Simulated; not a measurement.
A geometry optimisation was started from the structure below. Ga2H2Cl4 with one hydrogen on each gallium (intended: bonds 4 Cl–Ga, 1 Ga–Ga, 2 Ga–H), torsions set: Cl4-Ga1-Ga2-Cl7 = 0 deg.

```xyz
8

Ga     1.3755    -0.4193    -0.0134
Ga    -1.3857     0.4233     0.0006
H     -0.2792     1.1145    -0.9045
Cl     2.2346     0.0576     1.8091
Cl     2.2523     0.0451    -1.8314
H      0.1936    -1.4709    -0.0213
Cl    -1.8336     1.2961     1.8224
Cl    -2.5574    -1.0463    -0.8617
```
Charge 0, spin multiplicity 1.

Calculation: PBE0/def2-TZVP, restricted.

After 13 energy evaluations the energy has fallen by 12.4 kcal/mol and it rearranges. Against the intended bonding: Newly counted as bonds: Ga1–H3 (2.43 → 1.76 Å), Ga2–H6 (2.47 → 1.76 Å). The end point (D2h) is the hydrogen-bridged Ga2(mu-H)2Cl4, a minimum.

Final geometry:
```xyz
8

Ga     1.2690    -0.0146    -0.1411
Ga    -1.2689     0.0150     0.1409
H     -0.0324     1.1343    -0.4147
Cl     2.4552     0.6176     1.4975
Cl     2.0517    -0.6719    -1.9977
H      0.0325    -1.1339     0.4146
Cl    -2.0518     0.6716     1.9977
Cl    -2.4551    -0.6179    -1.4974
```

Another start of this set ends 17.4 kcal/mol lower at this level (bonds 6 Cl–Ga, 2 Ga–H; C2v). Bonds are judged by distance (1.2 times the sum of covalent radii, 1.32 for bridging hydrogen, 1.5 where pieces are held stiffly; atoms across a flat four-ring of two O, N, S or halogen bridges, and doubly bridged s-block atoms, are not joined).
